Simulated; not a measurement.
**Energy profile**

The step: CH₅BO₂ ([CH3][B]([OH])[OH]) + H₂O → BH₃O₃ ([OH][B]([OH])[OH]) + CH₄; bonds formed: B1–O6, C2–H5; bonds broken: B1–C2, H5–O6 (atoms numbered as in the saddle structure below).

```
atom    x (Å)    y (Å)    z (Å)
  B1  -0.4372   0.0363  -0.3254
  C2   0.7726  -0.4647   0.9544
  O3  -0.7252  -1.0121  -1.1929
  O4  -1.5189   0.6540   0.3065
  H5   0.8958   0.6009   0.0349
  O6   0.5192   1.1411  -0.9716
  H7   1.0672   0.1944   1.7783
  H8   1.6306  -1.0600   0.6339
  H9   0.0334  -1.1471   1.3735
 H10  -0.0095  -1.2216  -1.7931
 H11  -2.3453   0.2793  -0.0039
 H12   0.1173   1.9997  -0.7946
```

Electronic energies by CCSD(T) at an estimated basis limit (MP2 extrapolated from triple and quadruple zeta, plus CCSD(T) − MP2 in triple zeta), on PBE0-D4/def2-TZVP structures; CH7BO3, closed shell; no counterpoise correction. Program: an electronic-structure code. Basis: def2-TZVPP and def2-QZVPP. Cores are frozen in the correlated methods. Extrapolation: Hartree–Fock as exp(−7.88 √X), correlation as X^−2.97.

**Question.** Give the profile in eV, counted from the separated reactants. (An estimate is asked for; the value comes from the calculation.)

**Answer.** The calculation gives:
```
                                                                                                                       point      eV
separated: CH5BO2 (linked as [CH3][B]([OH])[OH]; B1, C2, O3, O4, H7, H8, H9, H10, H11; singlet) + H2O (H5, O6, H12; singlet)   0.000
                                                                                                             start structure  -0.221
                                                                                                                      saddle   1.712
                                                                                                               end structure  -1.298
  separated: BH3O3 (linked as [OH][B]([OH])[OH]; B1, O3, O4, O6, H10, H11, H12; singlet) + CH4 (C2, H5, H7, H8, H9; singlet)  -1.248
```

T1 diagnostic: at most 0.012.

The step is the kind of ligand exchange by which a precursor binds to a hydroxyl group, or is hydrolysed, in atomic layer deposition of oxides.

For scale, one of the runs: CCSD(T)/def2-TZVPP, 253 basis functions, launched by `dft run in.yaml --threads 8 --pin off --events-out ev --progress --plain --max-ram 19148MiB`. The run took 96 s on 8 CPU threads of an Arm Neoverse V2 (shared host), with 6.1 GiB of host memory at its peak.
